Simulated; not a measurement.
## Relaxing a trial structure of C3H4O4S

The starting geometry of this gas-phase singlet was optimised with GFN2-xTB; its bonds are those of `O=S1(=O)C=COCO1`.

```xyz
12

C    -2.9356   -0.4787   -1.9459
C    -2.2540    0.6590   -1.9643
C    -0.5106   -0.1537   -0.6195
O    -2.5612   -1.9193    0.2307
O    -2.3260   -3.0501   -1.9406
O    -1.0693    0.8937   -1.3828
O    -0.6348   -1.3833   -1.2419
S    -2.1970   -1.8794   -1.1500
H    -3.8716   -0.6240   -2.4425
H    -2.6002    1.5449   -2.4857
H    -1.0043   -0.1908    0.3655
H     0.5533    0.0784   -0.5128
```

Problem. Predict what it relaxes into with B3LYP-D3(BJ)/def2-SVP.

Solution. It keeps its bonds, and is `O=S1(=O)C=COCO1`.

The energy falls by 0.17 eV over 9 steps:

```csv
step,E − E(last) (eV)
1,0.169
2,0.046
3,0.009
4,0.003
5,0.001
6,0.000
7,0.000
8,0.000
9,0.000
```

Final geometry (Å):

```xyz
12

C    -2.9263   -0.4834   -1.9014
C    -2.2215    0.6626   -1.9789
C    -0.4893   -0.1214   -0.6082
O    -2.6529   -2.0407    0.2359
O    -2.2800   -3.0506   -2.0582
O    -1.0049    0.8902   -1.4708
O    -0.6395   -1.3939   -1.1689
S    -2.2354   -1.9206   -1.1540
H    -3.9185   -0.5969   -2.3370
H    -2.6137    1.5331   -2.5120
H    -1.0131   -0.0551    0.3624
H     0.5837    0.0733   -0.4987
```

The end wasn't checked by frequencies. Run with an electronic-structure code, 23 s on 4 threads of Arm Neoverse V1, on a shared host.
